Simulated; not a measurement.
The numbers below are computed, except where a source is named.
Task: The seaborgium ion Sg5+, configuration [Rn] 5f14 6d1. Level of theory: non-relativistic Kohn-Sham, PBE, spin-polarised, spherical densities, point nucleus; open shells are filled with parallel spins first (spin-orbit coupling, left out, can overturn this in heavy ions); relativity is left out, which matters for an element this heavy (a radial shooting solver on a logarithmic mesh with Libxc functionals). Some entries of the table are withheld. Estimate them.

| orbital | occ. | eigenvalue (hartree) | <1/r> (bohr^-1) | <r^2> (bohr^2) |
|---|---|---|---|---|
| 1s down | 1 | -4956.365 | 105.4 | 0.0002713 |
| 1s up | 1 | -4956.365 | 105.4 | 0.0002713 |
| 2s up | 1 | -886.3058 | 25.15 | 0.004121 |
| 2s down | 1 | -886.3043 | 25.15 | 0.004121 |
| 2p up | 3 | -861.6479 | 25.21 | 0.003014 |
| 2p down | 3 | -861.6467 | 25.21 | 0.003014 |
| 3s up | 1 | -235.4436 | 10.03 | 0.02430 |
| 3s down | 1 | -235.4431 | 10.03 | 0.02430 |
| 3p up | 3 | -222.9914 | 10.01 | 0.02201 |
| 3p down | 3 | -222.9910 | 10.01 | 0.02201 |
| 3d up | 5 | -199.7169 | 9.975 | 0.01643 |
| 3d down | 5 | -199.7161 | 9.975 | 0.01643 |
| 4s up | 1 | -65.41429 | 4.675 | 0.1039 |
| 4s down | 1 | -65.41349 | 4.675 | 0.1039 |
| 4p up | 3 | -59.37431 | 4.607 | 0.1028 |
| 4p down | 3 | -59.37343 | 4.607 | 0.1028 |
| 4d up | 5 | -48.03555 | 4.477 | 0.09856 |
| 4d down | 5 | -48.03444 | 4.477 | 0.09856 |
| 4f up | 7 | -32.09988 | 4.288 | 0.08567 |
| 4f down | 7 | -32.09884 | 4.288 | 0.08567 |
| 5s up | 1 | -16.44161 | 2.266 | 0.4076 |
| 5s down | 1 | -16.43964 | 2.266 | 0.4076 |
| 5p up | 3 | -13.88531 | 2.180 | 0.4334 |
| 5p down | 3 | -13.88338 | 2.180 | 0.4334 |
| 5d up | 5 | -9.28613 | 1.993 | 0.5028 |
| 5d down | 5 | -9.28398 | 1.993 | 0.5026 |
| 6s up | 1 | -3.99511 | 0.9884 | 1.898 |
| 6s down | 1 | -3.97194 | 0.9916 | 1.890 |
| 5f up | 7 | -3.60049 | 1.600 | 0.7704 |
| 5f down | 7 | -3.59539 | 1.602 | 0.7670 |
| 6p up | 3 | -3.21146 | 0.9005 | (1) |
| 6p down | 3 | -3.18468 | 0.9035 | (2) |
| 6d up | 1 | -1.99729 | 0.7109 | 3.528 |
| 6d down | 0 | -1.96586 | 0.7117 | 3.528 |

Result: 
(1) 6p up <r^2> (bohr^2): 2.256
(2) 6p down <r^2> (bohr^2): 2.247

Time and hardware: the run behind this took 0.26 s on one thread (processor not recorded).
